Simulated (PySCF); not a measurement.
Isomers of C4H11BO2, from PBE0-D3(BJ)/def2-SVP geometry optimisation, gas phase in PySCF. One conformer each, no zero-point energy, no frequencies.

Task: Which is lowest in electronic energy at this level?
A. `[CH3:1][O:2][BH:3][CH2:4][CH2:5][O:6][CH3:7]` with C1–O2–B3–C4 179°, O2–B3–C4–C5 -1°, B3–C4–C5–O6 -179°, C4–C5–O6–C7 180°: A = 7674, B = 969.1, C = 879.4 MHz, dipole 2.13 D
B. `[CH3:1][B:2]([OH:3])[O:4][CH:5]([CH3:6])[CH3:7]` with C1–B2–O3–H 1°, C1–B2–O4–C5 -179°, B2–O4–C5–C6 152°: A = 4453, B = 1572, C = 1367 MHz, dipole 1.32 D
C. `[CH3:1][CH2:2][C@H:3]([CH3:4])[B:5]([OH:6])[OH:7]` with C1–C2–C3–C4 -178°, C2–C3–B5–O6 -129°, C3–B5–O6–H 2°, C3–B5–O7–H 179°: A = 2829, B = 2034, C = 1607 MHz, dipole 1.32 D
D. `[CH3:1][CH2:2][B:3]([O:4][CH3:5])[O:6][CH3:7]` with C1–C2–B3–O4 179°, C2–B3–O4–C5 0°, C2–B3–O6–C7 -179° (ethyldimethoxyborane): A = 2622, B = 2311, C = 1267 MHz, dipole 1.45 D

Result: C. That is `CC[C@H](C)B(O)O`, 3.2 kcal/mol below the next.

| SMILES | mapped SMILES | E (Eh) | relative (kcal/mol) | relative (kJ/mol) | dipole (D) |
| --- | --- | --- | --- | --- | --- |
| CC[C@H](C)B(O)O | [CH3:1][CH2:2][C@H:3]([CH3:4])[B:5]([OH:6])[OH:7] | -333.84840 | 0.0 | 0.0 | 1.32 |
| CB(O)OC(C)C | [CH3:1][B:2]([OH:3])[O:4][CH:5]([CH3:6])[CH3:7] | -333.84335 | 3.2 | 13.3 | 1.32 |
| CCB(OC)OC | [CH3:1][CH2:2][B:3]([O:4][CH3:5])[O:6][CH3:7] | -333.81126 | 23.3 | 97.5 | 1.45 |
| COBCCOC | [CH3:1][O:2][BH:3][CH2:4][CH2:5][O:6][CH3:7] | -333.73690 | 70.0 | 292.7 | 2.13 |

As drawn, the lowest has an O–H bond, which the highest lacks.

Timing: 4 timed runs behind this (PBE0-D3(BJ)/def2-SVP geometry optimisation; inputs of 18 atoms) took 64 s to 2.6 min of wall time each, on one thread of various Arm Neoverse processors (where recorded). Some hosts were shared with other jobs.
